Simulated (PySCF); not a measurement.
RuCp(CO)2(SeMe), C8H8O2RuSe (singlet state).
Geometry (PBE0-D3(BJ)/def2-SVP, Å), atoms numbered from 1 in this order:
```
atom  x, y, z in Å
Ru1   -0.2200    0.6346   -0.2998
C2     0.9327   -0.1442    1.4726
C3    -0.4295   -0.5044    1.6531
C4    -1.2076    0.6831    1.7270
C5    -0.3111    1.7972    1.6058
C6     1.0058    1.2903    1.4486
H7     1.7731   -0.8315    1.3951
H8    -0.8250   -1.5186    1.6673
H9    -2.2851    0.7331    1.8708
H10   -0.5898    2.8494    1.6400
H11    1.9127    1.8843    1.3474
C12    1.0704    0.6372   -1.6313
O13    1.8899    0.6337   -2.4334
C14   -1.3102    1.7196   -1.3445
O15   -1.9840    2.4089   -1.9637
Se16  -1.2820   -1.3156   -1.4584
C17    0.2256   -2.5463   -1.6188
H18    0.9964   -2.1513   -2.2947
H19   -0.1713   -3.4792   -2.0451
H20    0.6716   -2.7663   -0.6387
```

The closed-shell ground state was solved at several levels (PySCF, density fitting, gas phase). Atoms past krypton carry effective core potentials; spin–orbit coupling is left out.

| level | basis functions | HOMO (eV) | LUMO (eV) | gap (eV) | dipole (D) |
| --- | --- | --- | --- | --- | --- |
| PBE0/def2-SVPD | 345 | -5.42 | -1.25 | 4.17 | 4.72 |
| PBE0/pcSseg-1 (def2-TZVP on Ru) | 291 | -5.38 | -1.20 | 4.18 | 4.61 |

What might B3LYP/pcSseg-1 (def2-TZVP on Ru) (291 basis functions) give for the same quantities?

HOMO -5.14 eV, LUMO -1.39 eV, gap 3.75 eV, dipole 4.53 D.

How far do the dipole and the HOMO energy spread over the levels?

The dipole runs from 4.53 to 4.72 D (mean 4.62 D) and the HOMO from -5.42 to -5.14 eV.

Wall times with 20 atoms in the input: B3LYP/pcSseg-1 Ru:def2-TZVP NMR shielding, 90 s; PBE0/pcSseg-1 Ru:def2-TZVP NMR shielding, 2 min; TDDFT PBE0/def2-SVPD, 2.8 min. They ran on 2 threads of Intel Xeon Platinum 8259CL. The times give a sense of scale, and aren't a controlled comparison. The hosts were shared, so the times are rough.
